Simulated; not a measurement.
Reactions of C$_{3}$H$_{6}$BFO$_{2}$, SMILES `CB(F)OC(C)=O`.

Calculated with an electronic-structure code (gas phase, PBE0-D4/def2-TZVP geometries, no zero-point term in ΔE). CBS: MP2 limit from def2 TZ/QZ plus the TZ coupled-cluster correction, frozen cores. This one scheme is used for every species. For Se outer-core shells are correlated without core-valence functions, which leaves a few kJ/mol of doubt a bond. Scalar relativity is left out up to krypton. Each species was taken in one conformer, which may not be the lowest. Close contacts that the SMILES don't draw, and that count in the energies: Al···F 2.01 Å in `CB(F)[NH][AlH2]`.

Order these by ΔE at CCSD(T)/CBS, lowest first. (Estimate.)
A. `CB(F)OC(C)=O` + `CCC(C)(C)O` → `CCC(C)(C)OC(C)=O` + `CB(O)F`
B. `CB(F)OC(C)=O` + `[NH2][AlH2]` → `CB(F)[NH][AlH2]` + `CC(=O)O`
C. `CB(F)OC(C)=O` + `P[SeH]` → `C[Se]P` + `CC(=O)OBF`
D. `CB(F)OC(C)=O` + `CCC` → `CC(=O)C(C)C` + `CB(O)F`
E. `CB(F)OC(C)=O` + `BC` → `BCB(C)F` + `CC(=O)O`

A (-39.7 kJ/mol), B (-9.8 kJ/mol), D (+4.4 kJ/mol), C (+54.0 kJ/mol), E (+89.3 kJ/mol).

Largest T1 diagnostic: 0.015, for `CC(=O)OBF`.

Wall times of runs on species here: PBE0-D4/def2-TZVP vibrational analysis (9 runs), 38 s to 2.2 min each. They ran on 2 to 4 threads of various Arm Neoverse and Intel Xeon processors (where recorded). Some shared hosts; development build.
